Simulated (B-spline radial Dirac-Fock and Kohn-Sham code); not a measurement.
# Core-level shifts of astatine with charge state

Model: ΔSCF Dirac-Fock with Breit, self-energy and vacuum polarisation, finite nucleus, configuration average. Program: a B-spline atomic structure program. Each ion is free and in its tabulated ground configuration. No correlation.

Reference: At⁴⁶⁺, [Kr] 4d3, with L2 (2p1/2) 19080.2 eV, M1 (3s) 6542.3 eV, M2 (3p1/2) 6230.6 eV, M5 (3d5/2) 5008.2 eV, N1 (4s) 2983.6 eV. Shifts from it, in eV (a dash: the subshell is empty, belongs to an open shell averaged over j, or its hole state is left out as unreliable):

```
  ion      configuration  L2 (2p1/2)  M1 (3s)  M2 (3p1/2)  M5 (3d5/2)  N1 (4s)
At⁴⁷⁺           [Kr] 4d2       +94.0    +83.7       +84.5       +84.4    +66.7
At⁴⁸⁺           [Kr] 4d1      +189.2   +168.3      +169.9      +169.7   +133.9
At⁴⁹⁺  [Ar] 3d10 4s2 4p6      +285.5   +253.7      +256.1      +255.9   +201.7
At⁵⁰⁺  [Ar] 3d10 4s2 4p5           ?        ?           ?           ?        ?
At⁵¹⁺  [Ar] 3d10 4s2 4p4      +481.1   +424.0      +427.1      +428.9   +329.4
At⁵²⁺  [Ar] 3d10 4s2 4p3           –   +510.2           –      +516.5   +393.8
At⁵³⁺  [Ar] 3d10 4s2 4p2      +680.3   +597.0      +600.7      +604.7   +458.7
At⁵⁴⁺  [Ar] 3d10 4s2 4p1      +781.4   +684.5      +688.5      +693.6   +524.0
```

Question: Give the missing shifts for At⁵⁰⁺.

Answer: L2 (2p1/2) +382.8, M1 (3s) +338.5, M2 (3p1/2) +341.3, M5 (3d5/2) +342.0, N1 (4s) +265.3 (eV).

Values without a named source are computed, but for edge energies of neutral atoms, which are taken from tables.
